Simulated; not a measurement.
Isolated molecules relaxed with PBE0-D4/def2-TZVP; ΔE leaves out vibrations. CCSD(T)/CBS adds triple-zeta CCSD(T) − MP2 to the extrapolated MP2 energy (def2 sets, frozen cores). This one scheme is used for every species. Functionals use def2-TZVPP. Each species was taken in one conformer, which may not be the lowest.

Consider the ligand exchange at the Al–C bond: `C[O][Al]([OH])[CH2]Cl` + H–F → `C[O][Al]([OH])[F]` + `CCl`.

```
             level  ΔE (eV)
            PBE-D4    -1.77
           PBE0-D4    -1.81
           ωB97M-V    -1.87
            B2PLYP    -1.99
              PBE0    -1.87
   CCSD/def2-TZVPP    -1.94
CCSD(T)/def2-TZVPP    -1.89
     MP2/CBS(def2)    -1.90
```

Question: What does CCSD(T)/CBS give? (Best estimate.)

Answer: Computed: -1.88 eV. The listed levels differ from it by 0.11, 0.07, 0.01, -0.11, 0.01, -0.06, -0.01, -0.02 eV.

Largest T1 diagnostic among the species: 0.012.

The D4 term adds +0.10 eV with B3LYP and +0.06 eV with PBE0; it sums over pairs of atoms, weighted by their polarisabilities, and B3LYP, whose exchange is more repulsive, gets the larger term. In def2-TZVPP, CCSD(T) changes the Hartree–Fock value by +0.28 eV (the triples alone add +0.05 eV) and MP2 changes it by +0.26 eV. From PBE to PBE0 (25 % exact exchange), in def2-TZVPP and without D4, ΔE moves by −0.04 eV.

B3LYP here is the variant with VWN-RPA as its local correlation; programs differ in this.

CCSD(T)/CBS has its own doubt, a few kJ/mol and more with outer-core shells, so smaller differences from it don't rank the levels.

Wall-clock times of runs on species here (2 to 12 atoms): PBE-D4/def2-TZVPP single point (4 runs), 0.2 to 3.6 s each on 2 threads, plus one NVIDIA H100 GPU for one of the runs; PBE0-D4/def2-TZVP relaxation (4 runs), 0.76 to 59 s each on 2 threads, plus one NVIDIA H100 GPU for one of the runs. The processor was AMD EPYC 7R13 (where recorded). Some hosts and some GPUs were shared, so the times are rough. The program was a development build.
